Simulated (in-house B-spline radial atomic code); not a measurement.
The outermost shell (largest non-relativistic mean radius) with and without relativity; Dirac values are averaged over j. Computed with an all-electron radial atomic-structure program (B-spline basis): non-relativistic Hartree-Fock and Dirac-Hartree-Fock, averages of the configuration (point nuclei without relativity, finite nuclei with it).

For ions that NIST doesn't list, the configuration is carried over from the isoelectronic series.

| ion | configuration | outermost shell | radius non-relativistic (bohr) | radius Dirac (bohr) | radius change (%) | level non-relativistic (eV) | level Dirac (eV) | spin-orbit splitting (eV) |
| --- | --- | --- | --- | --- | --- | --- | --- | --- |
| Be+ | [He] 2s1 | 2s | 2.28 | 2.2796 | -0.019481 | -18.127 | -18.13 | - |
| F+ | [He] 2s2 2p4 | 2p | 0.9736 | 0.97343 | -0.017422 | -38.704 | -38.693 | 0.076582 |
| Si+ | [Ne] 3s2 3p1 | 3p | 2.4701 | 2.4702 | 0.0039453 | -15.942 | -15.931 | 0.037774 |
| Mn+ | [Ar] 3d5 4s1 | 4s | 2.9746 | 2.9465 | -0.94776 | -14.332 | -14.482 | - |
| Ni+ | [Ar] 3d9 | 3d | 1.0329 | 1.0384 | 0.53507 | -20.933 | -20.752 | 0.28089 |
| Zn+ | [Ar] 3d10 4s1 | 4s | 2.5663 | 2.5256 | -1.5885 | -16.645 | -16.946 | - |
| I+ | [Kr] 4d10 5s2 5p4 | ? | ? | ? | ? | ? | ? | ? |
| Xe+ | [Kr] 4d10 5s2 5p5 | 5p | 2.2217 | 2.1975 | -1.089 | -21.395 | -21.484 | 1.5081 |
| Hf+ | [Xe] 4f14 5d1 6s2 | ? | ? | ? | ? | ? | ? | ? |
| Rn+ | [Xe] 4f14 5d10 6s2 6p5 | 6p | 2.4235 | 2.3442 | -3.2744 | -19.903 | -20.354 | 4.4458 |
| Am+ | [Rn] 5f7 7s1 | ? | ? | ? | ? | ? | ? | ? |
| No+ | [Rn] 5f14 7s1 | 7s | 4.3361 | 3.6073 | -16.807 | -9.836 | -11.919 | - |
| Lv+ | [Rn] 5f14 6d10 7s2 7p3 | 7p | 2.9952 | 2.7876 | -6.9289 | -15.263 | -16.56 | 8.4458 |

**Question.** Fill in the row of I+.

**Answer.** outermost shell: 5p; radius non-relativistic (bohr): 2.3614; radius Dirac (bohr): 2.3364; radius change (%): -1.0555; level non-relativistic (eV): -19.461; level Dirac (eV): -19.529; spin-orbit splitting (eV): 1.2136.

**Question.** Fill in the row of Hf+.

**Answer.** outermost shell: 6s; radius non-relativistic (bohr): 3.5096; radius Dirac (bohr): 3.263; radius change (%): -7.027; level non-relativistic (eV): -12.526; level Dirac (eV): -13.573.

**Question.** Fill in the row of Am+.

**Answer.** outermost shell: 7s; radius non-relativistic (bohr): 4.5827; radius Dirac (bohr): 3.9513; radius change (%): -13.779; level non-relativistic (eV): -9.318; level Dirac (eV): -10.883.

Timing: 26 timed runs behind this needed 0.02 to 3.5 s of wall time each (median 0.3 s), on one thread (processor not recorded).
